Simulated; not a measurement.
Ionisation ladder of ruthenium, from Ru IV to Ru XII. Each ion is in the ground configuration listed by NIST, and IE = E(next ion) - E(this ion). Calculated with a radial shooting solver on a logarithmic mesh with Libxc functionals: Dirac Kohn-Sham, PBE, spin-unpolarised, spherical densities, finite nucleus; open shells are shared between the two j in proportion to 2j + 1; Fermi nuclear charge, rms radius 4.4809 fm.

species      configuration  E (hartree)  IE, Delta-SCF (eV)  -e(HOMO) (eV)   HOMO  <r> HOMO (bohr)  IE, NIST (eV)       kind  error (eV)
Ru IV             [Kr] 4d5  -4529.40320              44.507         37.179  4d5/2             1.44             45     theory      -0.493
Ru V              [Kr] 4d4  -4527.76761              59.604         51.685  4d5/2             1.37             59     theory      +0.604
Ru VI             [Kr] 4d3  -4525.57721              75.753         67.312  4d5/2             1.32             76     theory      -0.247
Ru VII            [Kr] 4d2  -4522.79335              92.845         83.929  4d5/2             1.27             93     theory      -0.155
Ru VIII           [Kr] 4d1  -4519.38136              110.80         101.44  4d5/2             1.22            110     theory        +0.8
Ru IX                 [Kr]  -4515.30961              179.93         167.88  4p3/2             1.04         178.41  semi-emp.        +1.5
Ru X     [Ar] 3d10 4s2 4p5  -4508.69714              201.66         189.27  4p3/2             1.02            198     theory        +3.7
Ru XI    [Ar] 3d10 4s2 4p4  -4501.28641              223.88         211.18  4p3/2             1.00            220     theory        +4.0
Ru XII   [Ar] 3d10 4s2 4p3  -4493.05915              246.54         233.56  4p3/2            0.984            245     theory        +1.5

Reference values: NIST Atomic Spectra Database (exp. = measured, semi-emp. = semi-empirical, theory = theoretical value adopted there). The ionisation energy per charge of the ion left behind rises most, in proportion, at Ru IX ([Kr]), from 13.850 to 19.993 eV. Spin polarisation and multiplet splitting are left out, so open shells lie too high by an amount that depends on their filling. Sharing an open shell by 2j + 1 raises it above the true ground level by a part of the spin-orbit splitting, which enters the differences from NIST.

Beside tabulated values, note that spin-unpolarised runs miss the spin-polarisation part of the exchange energy of open shells.

Time and hardware: 10 timed runs behind this needed 0.09 to 2.8 s of wall time each (median 0.1 s), on one thread (processor not recorded).
